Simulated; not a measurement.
Question: Md3+, 98 electrons, occupied as [Rn] 5f11 7p1 (not the ground configuration). Calculated with a radial shooting solver on a logarithmic mesh with Libxc functionals: Dirac Kohn-Sham, PBE, spin-unpolarised, spherical densities, point nucleus; open shells fill j = l - 1/2 first. Some entries of the table are withheld. Estimate them.

orbital  occ.  eigenvalue (eV)  <r> (bohr)  <1/r> (bohr^-1)
1s1/2       2        -146281.6     0.01177            148.2
2s1/2       2        -28369.56     0.04853            38.27
2p1/2       2        -27415.74     0.03875            38.06
2p3/2       4        -21245.72     0.05031            25.41
3s1/2       2        -7393.794      0.1271            13.71
3p1/2       2        -6964.361      0.1188            13.57
3p3/2       4        -5507.904      0.1395            10.21
3d3/2       4        -4862.184      0.1196            10.11
3d5/2       6        -4585.267      0.1255            9.508
4s1/2       2        -2009.384      0.2741              (1)
4p1/2       2        -1811.534         (2)            5.743
4p3/2       4        -1414.329         (3)            4.593
4d3/2       4        -1110.750      0.3037            4.421
4d5/2       6        -1040.826      0.3148            4.209
4f5/2       6        -640.8309      0.2970            3.973
4f7/2       8        -621.2890      0.3023            3.894
5s1/2       2        -493.3045      0.5557            2.667
5p1/2       2        -411.5348      0.5721            2.549
5p3/2       4        -307.6205      0.6536            2.108
5d3/2       4        -189.9905      0.7116            1.892
5d5/2       6        -174.6337      0.7389            1.806
6s1/2       2         -98.4966       1.203            1.128
6p1/2       2         -73.2808       1.322            1.012
6p3/2       4         -55.6141       1.559           0.8290
5f5/2       6         -44.5786      0.9914            1.330
5f7/2       5         -42.2017       1.018            1.294
7p1/2       1              (4)       3.220           0.3936
7p3/2       0              (5)       3.655           0.3445

Answer: 
(1) 4s1/2 <1/r> (bohr^-1): 5.869
(2) 4p1/2 <r> (bohr): 0.2712
(3) 4p3/2 <r> (bohr): 0.3103
(4) 7p1/2 eigenvalue (eV): -21.6207
(5) 7p3/2 eigenvalue (eV): -18.7475

Time and hardware: the calculation behind this took 0.18 s of wall time on one thread (processor not recorded).
